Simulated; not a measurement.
Species: the gallium ion Ga2+. Configuration: [Ar] 3d10 4s0.75 5s0.25 (fractional occupations, a model configuration). Calculated with a radial shooting solver on a logarithmic mesh with Libxc functionals: non-relativistic Kohn-Sham, PBE, spin-polarised, spherical densities, point nucleus; open shells are filled with parallel spins first.

Normalised radial functions P(r) = r R(r), r in bohr:

| r | 3p up | 3p down |
|---|---|---|
| 0.002159 | 0.0015 | 0.0015 |
| 0.003352 | 0.0035 | 0.0035 |
| 0.005164 | 0.0080 | 0.0080 |
| 0.008018 | 0.0185 | 0.0185 |
| 0.01235 | 0.0411 | 0.0411 |
| 0.01918 | 0.0892 | 0.0892 |
| 0.02954 | 0.1802 | 0.1804 |
| 0.04586 | 0.3373 | 0.3375 |
| 0.07121 | 0.5459 | 0.5464 |
| 0.1097 | 0.6890 | 0.6895 |
| 0.1703 | 0.5154 | 0.5158 |
| 0.2623 | -0.1612 | -0.1614 |
| 0.4073 | -1.0307 | -1.0314 |
| 0.6275 | -1.2845 | -1.2853 |
| 0.9743 | -0.7866 | -0.7862 |
| 1.501 | -0.2433 | -0.2413 |
| 2.33 | -0.0295 | -0.0288 |
| 3.589 | -0.0010 | -0.0009 |
| 5.573 | 0.0000 | 0.0000 |
| 8.584 | 0.0000 | 0.0000 |
| 13.33 | 0.0000 | 0.0000 |

3p up: eigenvalue -119.53 eV, 1 radial node at r = 0.242 bohr, <r> = 0.684 bohr, 90 % of the charge inside 1.05 bohr. 3p down: eigenvalue -119.45 eV, 1 radial node at r = 0.242 bohr, <r> = 0.683 bohr, 90 % of the charge inside 1.05 bohr.

The run behind this took 0.24 s of wall time on one thread (processor not recorded).
